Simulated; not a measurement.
HO₂, charge -1, singlet, at a GFN2-xTB geometry (a state made from the parent by changing its charge) (a gas-phase anion, which may not be bound at this level); MP2/6-31G.

This input is right and runs as meant.

The program was given this input:
Input:
```yaml
crystal:
  periodic: [false, false, false]
  atoms:
    - {symbol: O, position_ang: [0.69941865, -0.35285691, 0.01569218]}
    - {symbol: O, position_ang: [-0.55108711, 0.39386625, -0.01870648]}
    - {symbol: H, position_ang: [-1.18665229, -0.32807469, 0.02411448]}
basis:
  gaussian:
    orbitals: 6-31G
total_charge: -1
magnetization: {spin_polarized: false}
correlation: {method: mp2}
```

It converges to -150.33336 Eh.

Edit:
```diff
 magnetization: {spin_polarized: false}
-correlation: {method: mp2}
+correlation: {method: MP2.5}
```

### Question
Predict the outcome of the edited job.

### Answer
MP2.5 is another program's keyword for a different method (the mean of the MP2 and MP3 energies), which is not among those offered here. The program stops before any SCF cycle: `Error: YAML parse error: error: line 12 column 23: unknown variant 'MP2.5', expected one of mp2, rpa, ccsd, ccsd_t, bccd, bccd_t, ccsdt, ccsdt_q, ccsdt_q_b, ccsdtq, fci, sc_nevpt2, fic_nevpt4_sd, fic_mrcisd_q, fic_mrcisd_q_relaxed`.

Edit:
```diff
     orbitals: 6-31G
-total_charge: -1
-magnetization: {spin_polarized: false}
 correlation: {method: mp2}
```

### Question
Predict the outcome of the edited job.

### Answer
With the charge and spin lines left out, the charge is 0 and the neutral doublet radical is computed. The run ends without an error, but with the wrong result: -150.33544 Eh against -150.33336 Eh for the correct input (-1.31 kcal/mol). Signs: <S^2> 0.75 in place of 0.00.

Edit:
```diff
 correlation: {method: mp2}
+scf: {max_iter: 200}
```

### Question
What happens when this is run?

### Answer
A plane-wave key was typed in a Gaussian-basis run. The program stops before any SCF cycle: `Error: invalid value for 'basis.gaussian': such a run doesn't read scf.max_iter; remove what it names`.

Edit:
```diff
 crystal:
-  periodic: [false, false, false]
+  periodic: [true, true, true]
   atoms:
```

### Question
Predict the outcome of the edited job.

### Answer
periodic was left true beside a Gaussian basis. The program stops before any SCF cycle: `Error: YAML parse error: error: line 2 column 3: crystal: missing field 'lattice' (a structure is typed as 'lattice' and 'atoms', a molecule's as 'atoms' in Å alone, or read from a run's directory, 'checkpoint')`.
